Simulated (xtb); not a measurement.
The xtb input:
```
$ xtb mol.xyz --gfn 2 --chrg -1 --etemp 5000 --json

# file mol.xyz
15

C      2.42664565    -0.55257009    -0.30508254
O      1.06541414    -0.36120868    -0.50203608
C      0.39338866     0.00156875     0.69106986
C     -1.14032981     0.40046545     0.45200623
C     -1.74360982    -0.74319114    -0.43897456
O     -1.33277286     1.60745776     0.03656163
H      2.92093775     0.36173592     0.06249233
H      2.86549308    -0.83260747    -1.26555731
H      2.62522977    -1.35617400     0.42692659
H      0.88997399     0.87396014     1.14248433
H      0.46408944    -0.84037307     1.40885649
H     -1.57809486     0.19558387     1.51667005
H     -2.81543487    -0.58230066    -0.54611754
H     -1.28103339    -0.70234536    -1.42107911
H     -1.56885908    -1.72510983     0.00500560
```

### Question
Estimate the total energy (a free energy at this electronic temperature) that GFN2-xTB (xtb 6.7.1) returns for this input.

### Answer
-21.429020 Ha

### Question
What partial charges in atom order does GFN2-xTB give?

### Answer
C1 0.07, O2 -0.32, C3 0.07, C4 0.20, C5 -0.10, O6 -0.74, H7 0.01, H8 0.02, H9 0.00, H10 -0.01, H11 -0.05, H12 -0.13, H13 0.00, H14 0.01, H15 -0.03
